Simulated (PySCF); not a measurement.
**What settings do to a single point of Pr(CH3)3**

The sound run of Pr(CH3)3 (singlet in the valence; each metal's 4f electrons, 2 of them, lie in its core potential, out of spins and levels) uses PySCF 2.14.0, RKS PBE, Pr lcecp-1-SVP with ECP48, C def2-SVP, H def2-SVP; non-relativistic Hamiltonian with scalar-relativistic core potentials where named; density fitting; no spin-orbit coupling, grid (50, 194), threshold 1e-8 Eh and 55 cycles, at the relaxed geometry:

```xyz
13

Pr    0.0000    0.0000   -0.9976
C     2.2298    0.0018    0.0271
H     3.0554    0.2546   -0.6804
H     2.2811    0.7494    0.8527
H     2.4806   -0.9884    0.4736
C    -1.1164    1.9302    0.0271
H    -1.7482    2.5188   -0.6804
H    -1.7895    1.6008    0.8527
H    -0.3844    2.6425    0.4736
C    -1.1134   -1.9319    0.0271
H    -1.3072   -2.7734   -0.6804
H    -0.4915   -2.3502    0.8527
H    -2.0963   -1.6541    0.4736
```

There Pr1 has a Mulliken charge of 0.90 e and the dipole about the centre of mass is 4.47 D. Each run below changes one thing and starts from free metal ions and neutral atoms unless it says otherwise; with 55 cycles, smearing, a level shift and second-order steps follow where DIIS fails, and their cycles count. Energy shifts count from the sound run. On f atoms grids over 110 angular points are at least (60, 302).

```csv
change,outcome,cycles,energy shift (eV),largest force component (eV/Å),charge on Pr1 (e),dipole about the centre of mass (D)
"C6 put 0.5 Å from Pr1, limit 56 cycles",not converged,56,–,–,–,–
all coordinates × 1.05,converged,8,0.57,1.33,0.95,4.95
"grid (99, 590)",converged,8,-0.0003,0.01,0.90,4.47
threshold 1e-05,converged,6,0.0000,0.01,0.90,4.47
```

(1) How does the run with this change end: start from the bare core Hamiltonian, limit 73 cycles?

Forces carry noise of the integration grid, about 0.01 to 0.03 eV/Å.

An lcecp potential fixes the number of 4f electrons, so in runs with it no electron can move into or out of that shell.

Answers

(1) outcome converged, cycles 12, energy shift (eV) 0.0000, largest force component (eV/Å) 0.01, charge on Pr1 (e) 0.90, dipole about the centre of mass (D) 4.47.

Run times: 7 timed runs behind this (inputs of 13 atoms; 1 unconverged or failed) lasted 14 s to 3.8 min of wall time each (median 41 s), on 2 threads of Intel Xeon Platinum 8259CL (Skylake/Cascade Lake). The hosts were shared with other jobs.
